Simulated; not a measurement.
Consider the formal exchange of groups at a B–O bond: `CBOCC` + `[AlH2][SiH2][SiH3]` → `CB[SiH2][SiH2][AlH2]` + `CCO`.

Gas-phase electronic energies from the program, PBE0-D4/def2-TZVP geometries. CCSD(T)/CBS is the MP2 limit (def2-TZVPP, def2-QZVPP) plus CCSD(T) − MP2 in def2-TZVPP, frozen cores. DFT in def2-TZVPP. One conformer a species, not always the lowest.

(1) Is it downhill or uphill in electronic energy at CCSD(T)/CBS, and by how much? (An estimate is asked.)

(2) What do these levels give: PBE-D4, r2SCAN-D4, ωB97M-V, RPA@PBE/def2-TZVPP, HF/def2-QZVPP, SCS-MP2/def2-QZVPP? (Best estimate.)

Largest T1 diagnostic among the species: 0.014.

## Answers

(1) The calculation gave: Uphill: ΔE = +38.9 kcal/mol.

(2) The calculation gave: PBE-D4 35.8, r2SCAN-D4 38.3, ωB97M-V 39.5, RPA@PBE/def2-TZVPP 40.5, HF/def2-QZVPP 46.8, SCS-MP2/def2-QZVPP 41.4 kcal/mol.

At CCSD(T), def2-SVP lies +6.0 kcal/mol from the extrapolated value and def2-TZVPP +0.9 kcal/mol. In def2-TZVPP, CCSD(T) changes the Hartree–Fock value by −6.8 kcal/mol (the triples alone add −0.9 kcal/mol) and MP2 changes it by −6.2 kcal/mol. Leaving LDA and LC-ωPBE aside and taking each functional with its dispersion term where it has one, the values, not all of them listed here, spread over 7.3 kcal/mol, from revPBE-D4 to B2PLYP. LDA lies −0.9 kcal/mol from PBE without D4.

Wall-clock times of runs on species here (9 to 15 atoms): revPBE-D4/def2-TZVPP single point (4 runs), 1.8 to 3.6 s each; CCSD(T)/def2-TZVPP single point (4 runs), 30 s to 20 min each. They ran on 2 to 4 threads of Arm Neoverse V2 or Intel Xeon Platinum 8488C (where recorded). Some hosts were shared with other jobs. The program was a development build.
